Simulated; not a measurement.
All-electron atom: Fm9+ in [Xe] 4f14 5d9 5f6 6s2 6p6 (not the ground configuration).

Method: scalar-relativistic Kohn-Sham, LDA (Slater exchange, Perdew-Wang correlation), spin-polarised, spherical densities, finite nucleus; open shells are filled with parallel spins first (spin-orbit coupling, left out, can overturn this in heavy ions); Fermi nuclear charge, rms radius 5.89 fm (estimated from 0.836 A^(1/3) + 0.57 fm); computed with a radial shooting solver on a logarithmic mesh with Libxc functionals.

Energy parts (eV):
| part | energy |
|---|---|
| total | -942864.48 |
| kinetic | 1151780.64 |
| electron-nucleus | -2412299.22 |
| Hartree | 332001.42 |
| exchange-correlation | -14347.33 |

Orbitals (lengths in bohr, moments of r in powers of bohr; <r^-3> diverges for s and p1/2):
orbital  occ.  eigenvalue (eV)       <r^4>   <1/r>      <r>  <r^-3>
1s up       1        -142622.8   1.242e-07   143.6  0.01201       -
1s down     1        -142622.8   1.242e-07   143.6  0.01201       -
2s up       1        -27697.64  0.00001627   33.92  0.05035       -
2s down     1        -27697.29  0.00001627   33.92  0.05035       -
2p up       3        -22309.59  0.00001626   26.91  0.04812   68270
2p down     3        -22309.26  0.00001626   26.91  0.04812   68270
3s up       1        -7299.904   0.0005721   12.39   0.1302       -
3s down     1        -7298.571   0.0005720   12.39   0.1302       -
3p up       3        -5832.307   0.0007315   10.45   0.1364   17120
3p down     3        -5830.907   0.0007313   10.45   0.1364   17120
3d up       5        -4716.608   0.0005720   9.592   0.1247    1750
3d down     5        -4715.372   0.0005718   9.593   0.1247    1750
4s up       1        -2067.309     0.01108   5.438   0.2795       -
4s down     1        -2066.185     0.01107   5.437   0.2795       -
4p up       3        -1589.121     0.01612   4.667   0.3048    4711
4p down     3        -1588.052     0.01609   4.667   0.3047    4710
4d up       5        -1164.352     0.01975   4.210   0.3148   446.2
4d down     5        -1163.156     0.01969   4.211   0.3147   446.3
4f up       7        -734.9267     0.01992   3.874   0.3043   103.1
4f down     7        -733.3874     0.01981   3.875   0.3040   103.1
5s up       1        -601.3205      0.1749   2.534   0.5638       -
5s down     1        -596.7600      0.1735   2.543   0.5625       -
5p up       3        -445.6940      0.2889   2.164   0.6359    1253
5p down     3        -440.3379      0.2875   2.171   0.6348    1262
5d up       5        -296.9606      0.5055   1.848   0.7217   103.3
5d down     4        -291.2506      0.5081   1.850   0.7215   103.7
6s up       1        -200.0212       2.771   1.192    1.132       -
6s down     1        -196.1416       2.870   1.178    1.142       -
5f up       6        -155.6308       1.341   1.447   0.8906   16.49
6p up       3        -153.7441       5.150  0.9983    1.320   298.7
6p down     3        -150.9908       5.374  0.9839    1.335   287.7
5f down     0        -150.2863       1.417   1.437   0.8991   16.27

The highest occupied level is 6p down at -150.99 eV. The spin density at the nucleus is -33.8 e/bohr^3 (1s -1.8, 2s -16.4, 3s -34.3, 4s 27.9, 5s -133.1, 6s 123.9). The density falls to 0.001 e/bohr^3 at r = 2.70 bohr.

Run time: the calculation behind this took 0.64 s on one thread (processor not recorded).
